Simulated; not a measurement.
Question: Neutral lawrencium: order these configurations by energy. Method: scalar-relativistic Kohn-Sham, BLYP, spin-polarised, spherical densities, finite nucleus; Fermi nuclear charge, rms radius of each element as measured or else 0.836 A^(1/3) + 0.57 fm; computed with a radial shooting solver on a logarithmic mesh with Libxc functionals. Open shells are filled with parallel spins first. [Rn] 5f14 6d1 7s1 7p1; [Rn] 5f14 6d1 7s2; [Rn] 5f14 6d2 7s1; [Rn] 5f14 7s1 7p2; [Rn] 5f14 7s2 7p1.

Answer: From the lowest, in eV above it: [Rn] 5f14 6d1 7s2 0.000; [Rn] 5f14 7s2 7p1 0.635; [Rn] 5f14 6d2 7s1 3.209; [Rn] 5f14 6d1 7s1 7p1 3.699; [Rn] 5f14 7s1 7p2 4.939.

Cost: 5 timed runs behind this took 0.51 to 4.9 s of wall time each (median 0.57 s), on one thread (processor not recorded).
